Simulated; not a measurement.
`CC[SiH2]P` + H–F → `CC[SiH2]F` + PH₃ at 400 K and 1 bar (cleavage of the Si–P bond).

Isolated molecules relaxed with PBE0-D4/def2-TZVP; ΔE leaves out vibrations. CCSD(T)/CBS adds triple-zeta CCSD(T) − MP2 to the extrapolated MP2 energy (def2 sets, frozen cores). This one scheme is used for every species. Each species was taken in one conformer, which may not be the lowest.

| species | CCSD(T)/CBS energy (Eh) | H − E (kJ/mol) | S (J/(mol·K)) |
| --- | --- | --- | --- |
| `CC[SiH2]P` | -711.54406 | 298.1 | 388.4 |
| H–F | -100.39570 | 36.5 | 182.2 |
| `CC[SiH2]F` | -469.26003 | 252.8 | 349.8 |
| PH₃ | -342.72256 | 77.1 | 221.7 |

H − E and S are ideal-gas, rigid-rotor, harmonic terms from PBE0-D4/def2-TZVP, for one conformer and one mirror image of each species. 1 Eh = 2625.50 kJ/mol, R = 8.31446 J/(mol·K).

Question: By hand: ΔE, ΔH, ΔS and ΔG.

Answer: ΔE = (-469.26003) + (-342.72256) − (-711.54406) − (-100.39570) = -0.04283 Eh = -112.5 kJ/mol. Δ(H − E) = 252.8 + 77.1 − 298.1 − 36.5 = -4.7, so ΔH = -117.2 kJ/mol. ΔS = 349.8 + 221.7 − 388.4 − 182.2 = 0.9 J/(mol·K). ΔG = -117.2 − 400 × (0.9)/1000 = -117.6 kJ/mol.

Question: By hand: the equilibrium constant, and the temperature at which ΔG would vanish if ΔH and ΔS stayed fixed.

Answer: log₁₀ K = −ΔG/(RT ln 10) = 15.4. ΔH and −TΔS have one sign here, so there is no such temperature.

The number of gas molecules stays the same, so ΔS is small and ΔH decides. A doubt of 5 kJ/mol in ΔE shifts log₁₀ K by 0.7 here. Other conformers and mirror images would add mixing entropy, several J/(mol·K) or more a flexible species. These are equilibria of isolated gas molecules and say nothing of rates. Largest T1 diagnostic: 0.013 (customary marks: 0.02 for closed shells, 0.045 for open ones).

ΔS is within the doubt of such terms, so its sign, and with it that verdict, could turn.

Wall-clock times of runs on species here (2 to 13 atoms): PBE0-D4/def2-TZVP relaxation (4 runs), 0.76 to 22 s each on 2 to 4 threads, plus one NVIDIA H100 GPU for one of the runs; PBE0-D4/def2-TZVP vibrational analysis (4 runs), 1.2 s to 2.8 min each on 2 to 4 threads, plus one NVIDIA H100 GPU for one of the runs. The processor was AMD EPYC 7R13 (where recorded). Some hosts and some GPUs were shared, and the program was a development build.
